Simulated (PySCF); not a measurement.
# NMR parameters of RuCp(CO)2(GeMe3)

RuCp(CO)2(GeMe3), C10H14GeO2Ru, point group C1.

Geometry:
| atom | x (Å) | y (Å) | z (Å) |
| --- | --- | --- | --- |
| Ru1 | 0.494 | 1.091 | 0.365 |
| C2 | 1.612 | 1.569 | 2.281 |
| C3 | 1.547 | 0.145 | 2.119 |
| C4 | 0.178 | -0.241 | 2.167 |
| C5 | -0.607 | 0.937 | 2.325 |
| C6 | 0.288 | 2.055 | 2.406 |
| H7 | 2.522 | 2.167 | 2.306 |
| H8 | 2.398 | -0.526 | 2.015 |
| H9 | -0.203 | -1.258 | 2.107 |
| H10 | -1.691 | 0.977 | 2.407 |
| H11 | -0.002 | 3.095 | 2.543 |
| C12 | 1.822 | 1.130 | -0.920 |
| O13 | 2.665 | 1.143 | -1.702 |
| C14 | -0.586 | 2.177 | -0.670 |
| O15 | -1.269 | 2.863 | -1.292 |
| Ge16 | -0.432 | -0.757 | -1.011 |
| C17 | -2.252 | -1.203 | -0.413 |
| C18 | -0.542 | -0.343 | -2.928 |
| C19 | 0.698 | -2.357 | -0.829 |
| H20 | -2.649 | -2.043 | -1.004 |
| H21 | -2.920 | -0.339 | -0.549 |
| H22 | -2.273 | -1.489 | 0.649 |
| H23 | -1.184 | 0.532 | -3.106 |
| H24 | 0.455 | -0.130 | -3.342 |
| H25 | -0.966 | -1.201 | -3.473 |
| H26 | 1.713 | -2.148 | -1.197 |
| H27 | 0.774 | -2.682 | 0.220 |
| H28 | 0.281 | -3.189 | -1.418 |

GIAO calculations in PySCF 2.14.0 with density-fitted response routines on the PBE0-D3(BJ)/def2-SVP structure: isolated species, scalar relativity only through the core potential, equivalent atoms averaged; basis pcSseg-1 (pcSseg-2 on Ge, def2-TZVP on Ru).

Question: Give the isotropic shieldings (ppm) with B3LYP, PBE, PBE0.

Answer: 
```tsv
atoms	environment	B3LYP	PBE	PBE0
Ge16	germanium bonded to 3 C, Ru	1189	1166	1248
O13/O15	oxygen bonded to C	-66.5	-53.4	-64.5
C12/C14	carbon bonded to O, Ru	-46.4	-30.8	-40.6
C2/C3/C4/C5/C6	carbon bonded to 2 C, Ru, H	88.7	90.4	94.7
C17/C18/C19	carbon bonded to Ge, 3 H	171.8	171.6	177.7
H7/H8/H9/H10/H11	hydrogen on a carbon bonded to 2 C, Ru	26.48	26.23	26.30
H20/H21/H22/H23/H24/H25/H26/H27/H28	hydrogen on a carbon bonded to Ge	30.97	30.72	30.87
HOMO–LUMO gap (eV)	–	5.36	3.84	5.81
```

Question: And the chemical shifts, against references computed in the same way?

Answer: 
| atoms | nucleus, reference | B3LYP | PBE | PBE0 |
| --- | --- | --- | --- | --- |
| O13/O15 | ¹⁷O, H2O | 400.6 | 388.0 | 399.0 |
| C12/C14 | ¹³C, TMS | 225.6 | 210.9 | 225.0 |
| C2/C3/C4/C5/C6 | ¹³C, TMS | 90.5 | 89.6 | 89.7 |
| C17/C18/C19 | ¹³C, TMS | 7.5 | 8.4 | 6.7 |
| H7/H8/H9/H10/H11 | ¹H, TMS | 4.90 | 4.97 | 4.97 |
| H20/H21/H22/H23/H24/H25/H26/H27/H28 | ¹H, TMS | 0.41 | 0.47 | 0.40 |

Question: Which part of the shielding of Ge16 depends on the functional?

Answer: Diamagnetic: B3LYP 2762, PBE 2763, PBE0 2762 ppm; paramagnetic: B3LYP -1573, PBE -1596, PBE0 -1514 ppm. The diamagnetic part, set mainly by inner electrons, hardly moves; the paramagnetic part goes with low-lying magnetically allowed excitations and carries the spread.

Ru is described by an effective core potential, so it has no shielding of its own here; spin–orbit effects on the atoms bonded to it, which can be large, are absent, and the values of these neighbours are rough. Relativistic effects, spin–orbit coupling among them, are left out; they matter for Ge and for the light atoms bonded to it. The averaged C atoms aren't alike in the static structure (σ from 77 to 97 ppm); the average presumes fast exchange among these sites. Unscaled 17O shifts of doubly bonded oxygen tend to come out too high, by tens of ppm or more. Experimental scales use liquid or dissolved standards, which lie at an offset from isolated H2O (liquid H2O: subtract about 36 ppm).

Run times: 3 timed runs behind this (inputs of 28 atoms) took 71 to 91 s of wall time each, on 2 threads of AMD EPYC 9R45. The hosts were shared with other jobs, which can slow a run.
